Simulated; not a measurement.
Hg, 80 electrons, occupied as [Xe] 4f14 5d8 6s2 5f2 (not the ground configuration). Method: scalar-relativistic Kohn-Sham, B86b exchange with PBE correlation, spin-polarised, spherical densities, point nucleus; open shells are filled with parallel spins first (spin-orbit coupling, left out, can overturn this in heavy ions); computed with a radial shooting solver on a logarithmic mesh with Libxc functionals.

Normalised radial functions P(r) = r R(r), r in bohr:

| r | 5p down | 5d up |
|---|---|---|
| 0.001757 | 0.0065 | 0.0000 |
| 0.002478 | 0.0115 | 0.0001 |
| 0.003496 | 0.0201 | 0.0003 |
| 0.004931 | 0.0347 | 0.0007 |
| 0.006956 | 0.0589 | 0.0017 |
| 0.009811 | 0.0971 | 0.0041 |
| 0.01384 | 0.1526 | 0.0099 |
| 0.01952 | 0.2227 | 0.0229 |
| 0.02776 | 0.2894 | 0.0513 |
| 0.03916 | 0.3012 | 0.1039 |
| 0.05523 | 0.1897 | 0.1868 |
| 0.07791 | -0.0773 | 0.2810 |
| 0.1099 | -0.3724 | 0.3152 |
| 0.155 | -0.3751 | 0.1780 |
| 0.2187 | 0.1017 | -0.1546 |
| 0.3084 | 0.6061 | -0.4499 |
| 0.4351 | 0.3620 | -0.3392 |
| 0.6137 | -0.5521 | 0.2177 |
| 0.8657 | -1.1506 | 0.7913 |
| 1.221 | -0.9309 | 0.9455 |
| 1.723 | -0.4003 | 0.6864 |
| 2.43 | -0.0904 | 0.3262 |
| 3.427 | -0.0091 | 0.0951 |
| 4.835 | -0.0003 | 0.0143 |
| 6.819 | 0.0000 | 0.0010 |
| 9.619 | 0.0000 | 0.0000 |
| 13.57 | 0.0000 | 0.0000 |
| 19.14 | 0.0000 | 0.0000 |
| 27 | 0.0000 | 0.0000 |

5p down: eigenvalue -86.068 eV, 3 radial nodes at r = 0.0716, 0.207, 0.505 bohr, <r> = 1.03 bohr, 90 % of the charge inside 1.49 bohr. 5d up: eigenvalue -28.932 eV, 2 radial nodes at r = 0.189, 0.546 bohr, <r> = 1.38 bohr, 90 % of the charge inside 2.08 bohr.

The calculation behind this needed 0.58 s (wall time) on one thread (processor not recorded).
